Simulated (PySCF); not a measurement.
## Electron correlation in Rn⁺ (radon, charge +1)

[Xe] 4f14 5d10 6s2 6p5, 2P determinant. Calculation: PySCF 2.14, in x2c-TZVPPall (11s7p6d3f, 83 functions); the spin-free X2C one-electron Hamiltonian (Gaussian nucleus). Frozen: [Kr] 4d10 4f14; 25 electrons correlated.

MP2 pair energies summed by pair of shells (mhartree):

```tsv
pair	energy	share (%)
5d-5d	-243.96	40.0
5d-6p	-101.61	16.6
6p-6p	-62.99	10.3
5p-5d	-56.21	9.2
5d-6s	-46.93	7.7
6s-6p	-31.85	5.2
5p-5p	-20.88	3.4
5s-5d	-14.37	2.4
5p-6p	-8.77	1.4
5p-6s	-7.82	1.3
5s-5p	-6.53	1.1
6s-6s	-5.30	0.9
5s-5s	-1.86	0.3
5s-6p	-0.78	0.1
5s-6s	-0.70	0.1
```

Total MP2 correlation energy: -610.56 mhartree.

Same-spin part -224.59 and opposite-spin part -385.96 mhartree; SCS-MP2 scales them by 1/3 and 6/5 to -538.02 mhartree.

This basis was not built for core-valence correlation, so the inner-shell part is incomplete.
